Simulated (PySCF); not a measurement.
## Frontier levels across methods

Species: C3H6O2Si.
Cartesian coordinates in Å at the PBE0-D3(BJ)/def2-SVP level; atoms count from 1:
```
atom  x, y, z in Å
O1     1.1383    2.5544    0.0628
C2     0.5915    1.4916    0.0226
O3    -0.7135    1.3589    0.3770
C4    -1.3083    0.0816    0.1608
C5    -0.2862   -1.0544    0.2868
Si6    1.2647   -0.2662   -0.4318
H7    -1.7691    0.0756   -0.8428
H8    -2.1207   -0.0039    0.8965
H9    -0.0993   -1.2860    1.3485
H10   -0.6450   -1.9715   -0.2006
H11    2.5448   -0.5819    0.2564
H12    1.4039   -0.4194   -1.9090
```

Basis pcSseg-1 throughout (PySCF), one geometry. Geometry: PBE0-D3(BJ)/def2-SVP, one conformer, isolated molecule.

Q: How do the orbital energies, the gap and the dipole change with the method?

A: 
| method | kind | HOMO (eV) | LUMO (eV) | gap (eV) | μ (D) | SCF cycles |
| --- | --- | --- | --- | --- | --- | --- |
| BLYP | GGA | -5.69 | -1.45 | 4.25 | 4.44 | 17 |
| OPBE | GGA | -5.80 | -1.50 | 4.30 | 4.36 | 16 |
| PBE | GGA | -5.83 | -1.60 | 4.22 | 4.42 | 15 |
| B97-D | GGA | -5.84 | -1.51 | 4.33 | 4.50 | 16 |
| BP86 | GGA | -5.96 | -1.70 | 4.25 | 4.48 | 15 |
| KT3 | GGA | -5.97 | -1.56 | 4.41 | 4.36 | 17 |
| KT2 | GGA | -6.00 | -1.61 | 4.39 | 4.43 | 17 |
| LDA | LDA | -6.02 | -1.85 | 4.17 | 4.58 | 16 |
| B97-2 | global hybrid | -7.06 | -0.66 | 6.39 | 4.71 | 15 |
| B3LYP | global hybrid | -7.07 | -0.82 | 6.25 | 4.69 | 15 |
| PBE0 | global hybrid | -7.33 | -0.61 | 6.72 | 4.72 | 14 |
| mPW1PW91 | global hybrid | -7.37 | -0.63 | 6.74 | 4.75 | 14 |
| CAM-B3LYP | range-separated hybrid | -8.71 | 0.60 | 9.30 | 4.83 | 14 |
| BHandHLYP | global hybrid | -8.75 | 0.51 | 9.25 | 5.00 | 13 |
| wB97X-D | range-separated hybrid | -9.23 | 1.22 | 10.45 | 4.85 | 14 |
| LC-wPBE | range-separated hybrid | -10.01 | 1.78 | 11.79 | 4.87 | 14 |
| HF | Hartree–Fock | -10.99 | 3.17 | 14.16 | 5.38 | 11 |

The HOMO spans 5.30 eV, from BLYP down to HF, and the gap runs from 4.17 eV (LDA) to 14.16 eV (HF). Over the methods BLYP (0 %), OPBE (0 %), PBE (0 %), B97-D (0 %), BP86 (0 %), KT3 (0 %), KT2 (0 %), LDA (0 %), B97-2 (21 %), B3LYP (20 %), PBE0 (25 %), mPW1PW91 (25 %), BHandHLYP (50 %), HF (100 %), a straight line through the gap against the share of exact exchange rises by 0.99 eV for each 10 % (correlation coefficient 1.000). The dipole ranges from 4.36 D (OPBE) to 5.38 D (HF). This basis has no diffuse functions.

Time and hardware: 17 timed runs behind this (inputs of 12 atoms) needed 6 to 23 s of wall time each (median 17 s), on one thread of Arm Neoverse V1. Among them: HF/pcSseg-1 NMR shielding, 6 s; B97-2/pcSseg-1 NMR shielding, 12 s; LDA/pcSseg-1 NMR shielding, 16 s; PBE/pcSseg-1 NMR shielding, 18 s; BLYP/pcSseg-1 NMR shielding, 19 s; LC-wPBE/pcSseg-1 NMR shielding, 23 s. The times give a sense of scale, and aren't a controlled comparison. The hosts were shared with other jobs, which can slow a run.
